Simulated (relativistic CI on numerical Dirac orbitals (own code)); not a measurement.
## Line list: Electric-dipole lines, Ts49+

Calculated at this level of theory: Dirac-Coulomb-Breit CI, separate exchange-only KLI orbitals for each configuration, model QED (radiative potential, 1s self-energy scaled to tabulated hydrogen-like ionisation energies up to Z = 110 and extrapolated), unscaled Slater integrals (own radial code, finite nucleus).

Configuration list (outside the closed core [Kr] 4d10): 4f14.5s2.5p6, 4f14.5s2.5p5.5d, 4f14.5s2.5p5.5f, 4f14.5s.5p6.5d, 4f14.5s2.5p5.5g, 4f14.5s.5p6.5f, 4f14.5s2.5p5.6s, 4f14.5s.5p6.5g, 4f14.5s2.5p5.6p, 4f14.5s2.5p5.6d, 4f14.5s.5p6.6s, 4f13.5s2.5p6.5d, 4f14.5s2.5p5.6f, 4f14.5s2.5p5.7s, 4f14.5s.5p6.6p, 4f14.5p6.5d2, 4f14.5p5.5d3, 4f14.5p5.5d2.5f, 4f14.5p5.5d2.5g, 4f14.5p5.5d2.6s, 4f14.5p6.5f2, 4f14.5p5.5d.5f2, 4f14.5p5.5f3, 4f14.5p5.5f2.5g, 4f14.5p5.5f2.6s, 4f14.5p6.5g2, 4f14.5p5.5d.5g2, 4f14.5p5.5f.5g2, 4f14.5p5.5g3, 4f14.5p5.5g2.6s. Double excitations out of closed p, d and f shells are left out; levels of such configurations are missing from the list, as are those of other unlisted configurations, and high levels can miss mixing partners. These lack a partner that the ground configuration has and come out too high: 4f14.5s2.5p5.6p, 4f14.5s2.5p5.6d, 4f13.5s2.5p6.5d, 4f14.5s2.5p5.6f, 4f14.5s2.5p5.7s.

| λ vac (nm) | Lower | Upper | A (s⁻¹) | gf | Branching (%) |
| --- | --- | --- | --- | --- | --- |
| 2.0895 | 4f14.5s2.5p6 1S_0 [1] | 4f14.5s2.5p5.6s 1P°_1 [21] | 9.05e+12 | 1.78e+00 | 100.0 |
| 2.2382 | 4f14.5s2.5p6 1S_0 [1] | 4f14.5s2.5p5.5d 3D°_1 [19] | 1.40e+13 | 3.16e+00 | 100.0 |
| 2.4969 | 4f14.5s2.5p5.5d 1D°_2 [7] | 4f14.5s.5p6.5d 1D_2 [37] | 5.20e+12 | 2.43e+00 | 40.4 |
| 2.5086 | 4f14.5s2.5p5.5f 1F_3 [15] | 4f14.5s.5p6.5f 1F°_3 [59] | 4.70e+12 | 3.11e+00 | 32.4 |
| 2.5143 | 4f14.5s2.5p5.5g 3H°_6 [31] | 4f14.5s.5p6.5g 3G_5 [104] | 7.76e+12 | 8.09e+00 | 56.2 |
| 2.5156 | 4f14.5s2.5p5.5d 3F°_3 [4] | 4f14.5s.5p6.5d 3D_2 [27] | 9.43e+12 | 4.47e+00 | 69.1 |
| 2.5170 | 4f14.5s2.5p5.5f 3G_5 [14] | 4f14.5s.5p6.5f 3F°_4 [58] | 7.46e+12 | 6.38e+00 | 53.5 |
| 2.5179 | 4f14.5s2.5p5.5f 3G_4 [12] | 4f14.5s.5p6.5f 3F°_3 [57] | 7.94e+12 | 5.29e+00 | 53.1 |
| 2.5185 | 4f14.5s2.5p5.5d 3F°_4 [6] | 4f14.5s.5p6.5d 3D_3 [36] | 7.91e+12 | 5.27e+00 | 61.5 |
| 2.5189 | 4f14.5s2.5p5.5g 3H°_5 [30] | 4f14.5s.5p6.5g 3G_4 [103] | 6.88e+12 | 5.89e+00 | 49.8 |
| 2.5221 | 4f14.5s2.5p5.5d 3P°_1 [3] | 4f14.5s.5p6.5d 3D_1 [26] | 5.63e+12 | 1.61e+00 | 39.7 |
| 2.5574 | 4f14.5s2.5p5.5d 3D°_3 [8] | 4f14.5s.5p6.5d 3D_3 [36] | 3.56e+12 | 2.45e+00 | 27.7 |
| 2.6359 | 4f14.5s2.5p5.5d 3F°_3 [4] | 4f14.5s2.5p5.6p 3D_2 [25] | 3.55e+12 | 1.85e+00 | 64.0 |
| 4.2190 | 4f14.5s2.5p5.5d 3F°_2 [18] | 4f14.5s2.5p5.5f 3G_3 [42] | 2.23e+12 | 4.16e+00 | 95.9 |
| 4.2255 | 4f14.5s2.5p5.5d 3D°_2 [5] | 4f14.5s2.5p5.5f 3F_3 [13] | 1.81e+12 | 3.40e+00 | 76.1 |
| 4.2272 | 4f14.5s2.5p5.5d 3P°_1 [3] | 4f14.5s2.5p5.5f 3D_2 [11] | 1.34e+12 | 1.80e+00 | 61.8 |
| 4.2460 | 4f14.5s2.5p5.5d 3F°_3 [4] | 4f14.5s2.5p5.5f 3G_4 [12] | 2.22e+12 | 5.40e+00 | 95.9 |
| 4.7175 | 4f14.5s2.5p6 1S_0 [1] | 4f14.5s2.5p5.5d 1P°_1 [9] | 3.26e+12 | 3.26e+00 | 100.0 |
| 4.7263 | 4f14.5s2.5p5.6p 3D_2 [25] | 4f14.5s2.5p5.6d 3F°_3 [48] | 2.46e+12 | 5.77e+00 | 55.7 |
| 4.8870 | 4f14.5s2.5p5.5d 1D°_2 [7] | 4f14.5s2.5p5.5f 1F_3 [15] | 1.34e+12 | 3.35e+00 | 84.5 |
| 4.8961 | 4f14.5s2.5p5.5d 3F°_4 [6] | 4f14.5s2.5p5.5f 3G_5 [14] | 1.61e+12 | 6.38e+00 | 100.0 |
| 4.9036 | 4f14.5s2.5p5.5d 3F°_3 [23] | 4f14.5s2.5p5.5f 3G_4 [45] | 1.60e+12 | 5.18e+00 | 99.7 |
| 4.9143 | 4f14.5s2.5p5.5d 3D°_3 [8] | 4f14.5s2.5p5.5f 3F_4 [16] | 1.46e+12 | 4.77e+00 | 88.5 |
| 5.0635 | 4f14.5s2.5p5.5f 3F_3 [13] | 4f14.5s2.5p5.5g 3G°_4 [32] | 1.02e+12 | 3.54e+00 | 79.4 |
| 5.0818 | 4f14.5s2.5p5.5f 3G_4 [12] | 4f14.5s2.5p5.5g 3H°_5 [30] | 1.23e+12 | 5.26e+00 | 96.5 |
| 5.3179 | 4f14.5s2.5p5.5f 1F_3 [15] | 4f14.5s2.5p5.5g 1G°_4 [33] | 9.61e+11 | 3.67e+00 | 84.3 |
| 5.3368 | 4f14.5s2.5p5.5f 3G_5 [14] | 4f14.5s2.5p5.5g 3H°_6 [31] | 1.11e+12 | 6.17e+00 | 99.9 |
| 5.3431 | 4f14.5s2.5p5.5f 3F_4 [16] | 4f14.5s2.5p5.5g 3G°_5 [35] | 1.06e+12 | 4.97e+00 | 92.5 |
| 5.4194 | 4f14.5s2.5p5.6s 3P°_2 [20] | 4f14.5s2.5p5.6p 3D_3 [39] | 1.50e+12 | 4.62e+00 | 25.2 |
| 9.9195 | 4f14.5s2.5p5.6d 3F°_4 [50] | 4f14.5s2.5p5.6f 3G_5 [70] | 5.27e+11 | 8.55e+00 | 11.8 |

Terms are leading LS components. Brackets give the number of a level in order of energy, since labels repeat. The list gives strong lines, with weight on those to low levels, without lines whose two gauges differ by over a factor of 2.5, among the lowest 400 of 5906 levels, so that lines to higher ones, which can be the strongest, are missing. Levels whose partners in the same complex of configurations lie outside the list can be far off, and so can their lines. Rates are taken at the computed energies, electric ones in the length gauge.

At this charge energies of transitions that change n are usually good to better than 1 %, and those within a shell (Δn = 0) to a few per cent.

LS names give the leading component of a level, which can be under half, so a name can repeat, a term be missing and a line seem to break the LS rules.

Run time: the run behind this needed 5.4 s of wall time on one thread of Intel Xeon 6975P-C (Granite Rapids). The host was shared with other jobs, which can slow a run.
